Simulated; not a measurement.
`OP[SiH2][GaH2]` + `[SbH3]` → `O[PH][SbH2]` + `[SiH3][GaH2]`  (formal exchange of groups at a P–Si bond)

Gas-phase electronic energies from the program, PBE0-D4/def2-TZVP geometries. CCSD(T)/CBS is the MP2 limit (def2-TZVPP, def2-QZVPP) plus CCSD(T) − MP2 in def2-TZVPP, frozen cores. DFT in def2-TZVPP. Elements past krypton have def2 core potentials. For Ga, Sb outer-core shells are correlated without core-valence functions, which leaves a few kJ/mol of doubt a bond. Scalar relativity is left out up to krypton. One conformer a species, not always the lowest. Close contacts that the SMILES don't draw, and that count in the energies: Ga···O 2.19 Å in `OP[SiH2][GaH2]`.

| level | ΔE (kJ/mol) |
| --- | --- |
| r2SCAN-D4 | 19.4 |
| r2SCAN0-D4 | 19.8 |
| BHLYP-D4 | 15.3 |
| MP2/def2-TZVPP | 21.0 |
| SCS-MP2/def2-TZVPP | 17.9 |
| CCSD/def2-TZVPP | 22.9 |
| MP2/def2-QZVPP | 15.2 |
| SCS-MP2/def2-QZVPP | 12.5 |

(1) What does CCSD(T)/CBS give? (Best estimate.)

Largest T1 diagnostic among the species: 0.014.

Answers

(1) The program gave: +16.9 kJ/mol. The listed levels differ from it by 2.5, 2.9, -1.6, 4.1, 1.0, 6.0, -1.7, -4.4 kJ/mol.

Leaving LDA and LC-ωPBE aside and taking each functional with its dispersion term where it has one, the values, not all of them listed here, spread over 16.8 kJ/mol, from BLYP-D4 to B97M-V. LDA lies +21.0 kJ/mol from PBE without D4. At CCSD(T), def2-SVP lies +29.9 kJ/mol from the extrapolated value and def2-TZVPP +8.6 kJ/mol.

CCSD(T)/CBS has its own doubt, a few kJ/mol and more with outer-core shells, so smaller differences from it don't rank the levels.

Wall-clock times of runs on species here (4 to 10 atoms): BLYP-D4/def2-TZVPP single point (4 runs), 0.35 to 9.6 s each on 2 threads; PBE0-D4/def2-TZVP vibrational analysis (4 runs), 3.5 s to 5.1 min each on 2 threads, plus one NVIDIA H100 GPU for one of the runs. They ran on AMD EPYC 7R13 or Intel Xeon at 2.5 GHz (where recorded). Some hosts and some GPUs were shared, so the times are rough. The program was a development build.
